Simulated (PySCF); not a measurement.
Vertical ionisation from total energies

System: FK, singlet, at a GFN2-xTB geometry (such geometries of metal compounds can be far from the true shape). Level: TPSS/6-31G** (PySCF). Sums are taken with unrounded values, so a last digit can differ.

Total energies at one geometry, open shells unrestricted:

| state | E (Eh) |
|---|---|
| charge +0, multiplicity 1 | -699.75537 |
| charge +1, multiplicity 2 | -699.42487 |
| charge +0, multiplicity 3 | -699.57444 |

The neutral's highest filled level lies at -3.73 eV.

Question: Work out the vertical ionisation energy, the singlet-triplet gap and compare with the orbital energy.

Answer: IP = E(+1) - E(0) = 0.33050 Eh × 27.2114 eV/Eh = 8.99 eV. The triplet lies 0.18094 Eh = 4.92 eV above the singlet. The orbital estimate -ε(HOMO) = 3.73 eV lies 5.27 eV below this method's own energy difference; for the exact functional the two agree, and approximate functionals with little or no exact exchange put the level too high. All are values of this method in this basis, for the states on which the SCF converged; none is measured.
